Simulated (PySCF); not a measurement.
Mg(Et)(NMe2), SMILES C[CH2][Mg][N](C)C (C4H11MgN) (GFN2-xTB optimised geometry):

```
17

Mg    -0.799    -1.931     0.000
C     -1.995    -0.174     0.000
C     -1.092     0.978     0.405
H     -2.836    -0.244     0.695
H     -2.401     0.015    -0.998
H     -0.243     1.061    -0.277
H     -0.708     0.835     1.418
H     -1.630     1.931     0.383
N      1.131    -1.931     0.000
C      1.798    -1.467     1.185
C      1.774    -1.416    -1.177
H      2.836    -1.834     1.212
H      1.845    -0.363     1.252
H      1.274    -1.847     2.067
H      1.818    -0.309    -1.199
H      2.812    -1.779    -1.240
H      1.233    -1.758    -2.065
```

Calculation: CAM-B3LYP/def2-SVP run with PySCF 2.14.0.

Question: What are the frontier orbital energies and the dipole moment?

Answer: HOMO-2 -9.27 eV, HOMO-1 -7.71 eV, HOMO -6.22 eV, LUMO -0.92 eV, LUMO+1 0.72 eV; dipole moment 2.90 D.

On the same geometry PBE/def2-SVP run with PySCF gives HOMO-2 -6.54 eV, HOMO-1 -5.32 eV, HOMO -3.64 eV, LUMO -2.31 eV, LUMO+1 -0.70 eV; dipole moment 2.48 D.

Meta-Löwdin charges at CAM-B3LYP/def2-SVP: Mg1 1.20, C2 -0.63, C3 -0.28, H4 0.08, H5 0.08, H6 0.09, H7 0.08, H8 0.09, N9 -0.75, C10 -0.17, C11 -0.17, H12 0.07, H13 0.06, H14 0.07, H15 0.06, H16 0.07, H17 0.07.
